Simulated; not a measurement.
Values are calculated unless marked as measured or tabulated.
Species: Fr LXXXIII. Configuration: [He] 2s2 2p1. Level of theory: non-relativistic Kohn-Sham, TPSS, spin-polarised, spherical densities, point nucleus; open shells are filled with parallel spins first (spin-orbit coupling, left out, can overturn this in heavy ions); meta-GGA in the generalised Kohn-Sham scheme; relativity is left out, which matters for an element this heavy (a radial shooting solver on a logarithmic mesh with Libxc functionals).

Radial electron density D(r) = 4 pi r^2 rho(r):

r (bohr),D(r) (e/bohr),spin D(r)
0.001227,7.110,0.000519
0.001373,8.673,0.000752
0.001523,10.40,0.00107
0.001703,12.61,0.00158
0.00189,15.03,0.00228
0.002114,18.08,0.00340
0.002346,21.38,0.00494
0.002603,25.16,0.00721
0.002911,29.83,0.0108
0.00323,34.73,0.0158
0.003613,40.63,0.0238
0.004009,46.67,0.0347
0.004485,53.72,0.0519
0.004976,60.68,0.0753
0.005566,68.44,0.112
0.006176,75.70,0.161
0.006908,83.26,0.236
0.007665,89.71,0.335
0.008573,95.61,0.485
0.009513,99.72,0.678
0.01056,102.1,0.940
0.01181,102.4,1.32
0.0131,100.4,1.79
0.01465,95.56,2.46
0.01626,88.88,3.25
0.01819,79.81,4.31
0.02018,70.36,5.51
0.02257,60.08,7.03
0.02504,51.47,8.62
0.02801,44.22,10.5
0.03108,40.05,12.2
0.03449,38.58,13.9
0.03858,39.68,15.3
0.0428,42.36,16.2
0.04788,45.65,16.5
0.05312,47.74,16.0
0.05942,47.70,14.7
0.06593,44.92,12.9
0.07375,39.10,10.4
0.08183,31.83,7.94
0.09153,23.26,5.47
0.1016,15.84,3.55
0.1136,9.383,2.01
0.126,5.159,1.06
0.1399,2.518,0.502
0.1564,1.004,0.194
0.1736,0.3678,0.0693
0.1942,0.1041,0.0192
0.2154,0.02677,0.00483
0.241,0.004968,0.000881
0.2674,0.0008269,0.000145

D(r) has 2 maxima, at r = 0.0113, 0.0562 bohr, and minima at 0.0348 bohr, inside which lie 2.19 electrons.

Time and hardware: the run behind this needed 0.06 s of wall time on one thread (processor not recorded).
